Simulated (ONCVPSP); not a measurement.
Building the ONCV potential for Tb (Z = 65) (PBE, scalar-relativistic).

- Element: Tb
- Generator: ONCVPSP 4.0.1
- Type: optimised norm-conserving Vanderbilt (ONCV)
- Functional: PBE
- Relativity: scalar-relativistic
- Frozen core: [Xe]
- Valence charge: 11
- Reference configuration: 4f9 6s2
- Partial waves: 6s: rc 3.80 bohr, ncon 5, nbas 8, qcut 1.4 1/bohr, 2 projectors, debl 0.6 Ha; p scattering state at 0.39 Ha: rc 3.25 bohr, ncon 4, nbas 8, qcut 3 1/bohr, 2 projectors, debl 0.8 Ha; d scattering state at 0.42 Ha: rc 2.90 bohr, ncon 5, nbas 8, qcut 3.3 1/bohr, 1 projector; 4f: rc 0.70 bohr, ncon 4, nbas 9, qcut 15.5 1/bohr, local
- Local potential: the f channel
- Core correction: Teter function, fcfact 5.25, rcfact 1.4

All-electron outer shells of the reference configuration (PBE, scalar-relativistic, ld1.x):

```
shell  level (eV)  outermost node (bohr)  outermost maximum (bohr)
   6s       -3.70                   1.60                      3.54
   4f       -3.03                      –                      0.56
```

(1) Does the generator finish with these settings?

## Answers

(1) No. ONCVPSP 4.0.1 stopped with "sratom123: lschfb convergence ERROR n,l,iter= 4 3 4": the all-electron bound-state solver failed for one shell.

The ONCVPSP run behind this lasted 0.05 s of wall time on one thread (processor not recorded).
